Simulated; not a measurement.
Task: Species: No. Configuration: [Rn] 5f14 7s1 7p1 (not the ground configuration). All-electron calculation, scalar-relativistic Kohn-Sham, r2SCAN, spin-unpolarised, spherical densities, finite nucleus; meta-GGA in the generalised Kohn-Sham scheme; Fermi nuclear charge, rms radius 5.9 fm (estimated from 0.836 A^(1/3) + 0.57 fm). Program: a radial shooting solver on a logarithmic mesh with Libxc functionals. Some entries of the table are withheld. Estimate them.

orbital  occ.  eigenvalue (Ry)  <1/r> (bohr^-1)
1s          2        -11031.95            149.8
2s          2        -2152.408            35.42
2p          6        -1713.171            27.63
3s          2        -561.8707            12.90
3p          6        -442.4054            10.76
3d         10        -354.7373              (1)
4s          2        -151.9197              (2)
4p          6        -112.9813            4.821
4d         10        -79.39807            4.341
4f         14        -45.92796            3.995
5s          2        -35.24038            2.611
5p          6        -22.76864            2.209
5d         10        -11.14528              (3)
6s          2         -4.94388            1.101
6p          6         -2.10645           0.8305
5f         14         -0.59617            1.284
7s          1         -0.38423           0.3308
7p          1         -0.12030           0.2122

Result: 
(1) 3d <1/r> (bohr^-1): 9.830
(2) 4s <1/r> (bohr^-1): 5.650
(3) 5d <1/r> (bohr^-1): 1.861

Timing: the run behind this took 0.14 s on one thread (processor not recorded).
